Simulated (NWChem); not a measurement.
# C₂H₆AlNO; SMILES of its parts CC#N.[OH][AlH2]

```xyz
11

Al    -0.5886    -1.5050    -0.0147
H     -1.3588    -1.5265    -1.4142
H     -1.4037    -1.6293     1.3629
O      1.0147    -2.1581    -0.0652
H      1.4357    -2.5018     0.7237
C      0.2479     3.0824    -0.0283
C     -0.0104     1.6597     0.0106
N     -0.2157     0.5271     0.0378
H      1.3271     3.2595    -0.1421
H     -0.0991     3.5512     0.9037
H     -0.2829     3.5329    -0.8794
```
Atoms are numbered in this order, from 1.

The geometry was optimised at PBE0/def2-SVP.

Q: List the 6 lowest vertical singlet excitations from PBE/6-31G* (spherical d), TDA (NWChem).

A: 
| state | energy (eV) | oscillator strength | leading excitation (squared amplitude) |
|---|---|---|---|
| S1 | 3.88 | 0.005 | HOMO → LUMO (0.95) |
| S2 | 4.05 | 0.003 | HOMO−1 → LUMO (0.61) |
| S3 | 4.09 | 0.026 | HOMO → LUMO+1 (0.36) |
| S4 | 4.15 | 0.026 | HOMO−1 → LUMO+1 (0.70) |
| S5 | 4.76 | 0.010 | HOMO−2 → LUMO (0.80) |
| S6 | 4.97 | 0.088 | HOMO−2 → LUMO+1 (0.77) |
